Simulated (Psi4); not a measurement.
CHN, charge +1, doublet (typed; the unrestricted solution is spin-contaminated), at a GFN2-xTB geometry (a state made from the parent by changing its charge; the spin is typed, not shown lowest); Psi4 with HF/6-311G**.

This input is right and runs as meant.

The Psi4 input:
```
memory 2 GB

molecule {
1 2
C    -0.00000000   -0.00000000   -0.48312722
N     0.00000000    0.00000000    0.64165945
H    -0.00000000   -0.00000000   -1.59285286
}

set {
  basis 6-311g**
  reference uhf
}

energy('scf')
print_variables()
```

It converges to -92.44247 Eh.

Edit:
```diff
+symmetry d2h
 }
```

Q: What happens when this is run?

A: A point group was forced that the molecule lacks. The program stops before any SCF cycle: `Fatal Error: User specified point group (D2h) is not a subgroup of the highest`.

Edit:
```diff
 set {
-  basis 6-311g**
+  basis 6-3111g**
   reference uhf
```

Q: Predict the outcome of the edited job.

A: The basis name is misspelt as 6-3111g**. The program stops before any SCF cycle: `psi4.driver.qcdb.exceptions.BasisSetNotFound: BasisSet::construct: Unable to find a basis set for atom 1 for key BASIS among:`.

Edit:
```diff
-memory 2 GB
+memory 20 MB
```

Q: What does the program do after this edit?

A: The memory is far too small. The program stops before any SCF cycle: `psi4.driver.p4util.exceptions.ValidationError: set_memory(): Requested 19.1 MiB (20.0 MB); minimum 250 MiB (263 MB). Please, sir, I want some more.`.

Edit:
```diff
 molecule {
-1 2
+2 1
```

Q: What happens when this is run?

A: Charge and multiplicity are swapped. The run ends without an error, but with the wrong result: -91.40558 Eh against -92.44247 Eh for the correct input (650.7 kcal/mol). Signs: <S^2> 0.00 in place of 1.02.
